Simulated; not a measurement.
The numbers below are computed, except where a source is named.
Species: Pu49+. Configuration: [Kr] 4d8 7p1 (not the ground configuration). Level of theory: Dirac Kohn-Sham, PBE, spin-unpolarised, spherical densities, finite nucleus; open shells fill j = l - 1/2 first; Fermi nuclear charge, rms radius 5.8948 fm (a radial shooting solver on a logarithmic mesh with Libxc functionals).

Unscreened Slater integrals over Kohn-Sham orbitals (eV). Large and small components are both included. Empty in this configuration: 7p3/2.

| integral | value |
|---|---|
| F0(7p1/2,7p1/2) | 21.486 |
| F0(7p1/2,4d5/2) | 29.220 |
| G3(7p1/2,4d5/2) | 1.2456 |
| F0(7p1/2,4d3/2) | 29.315 |
| G1(7p1/2,4d3/2) | 1.0649 |
| F0(7p1/2,4p3/2) | 29.166 |
| G2(7p1/2,4p3/2) | 1.1720 |
| F0(7p1/2,7p3/2) | 20.977 |
| G2(7p1/2,7p3/2) | 10.388 |
| F0(4d5/2,4d5/2) | 79.189 |
| F2(4d5/2,4d5/2) | 40.175 |
| F4(4d5/2,4d5/2) | 27.371 |
| F0(4d5/2,4d3/2) | 80.175 |
| F2(4d5/2,4d3/2) | 40.548 |
| G2(4d5/2,4d3/2) | 40.173 |
| G4(4d5/2,4d3/2) | 27.385 |
| F0(4d5/2,4p3/2) | 78.429 |
| F2(4d5/2,4p3/2) | 39.860 |
| G1(4d5/2,4p3/2) | 48.888 |
| G3(4d5/2,4p3/2) | 31.487 |
| F0(4d5/2,7p3/2) | 28.101 |
| F2(4d5/2,7p3/2) | 5.4851 |
| G1(4d5/2,7p3/2) | 1.0226 |
| G3(4d5/2,7p3/2) | 1.1799 |
| F0(4d3/2,4d3/2) | 81.218 |
| F2(4d3/2,4d3/2) | 41.022 |
| F0(4d3/2,4p3/2) | 79.368 |
| F2(4d3/2,4p3/2) | 40.111 |
| G1(4d3/2,4p3/2) | 48.290 |
| G3(4d3/2,4p3/2) | 31.233 |
| F0(4d3/2,7p3/2) | 28.189 |
| F2(4d3/2,7p3/2) | 5.3971 |
| G1(4d3/2,7p3/2) | 1.0345 |
| G3(4d3/2,7p3/2) | 1.1740 |
| F0(4p3/2,4p3/2) | 77.955 |
| F2(4p3/2,4p3/2) | 40.266 |
| F0(4p3/2,7p3/2) | 28.051 |
| F2(4p3/2,7p3/2) | 5.5421 |
| G0(4p3/2,7p3/2) | 0.80103 |
| G2(4p3/2,7p3/2) | 1.1557 |
| F0(7p3/2,7p3/2) | 20.527 |
| F2(7p3/2,7p3/2) | 10.788 |

The calculation behind this took 0.11 s of wall time on one thread (processor not recorded).
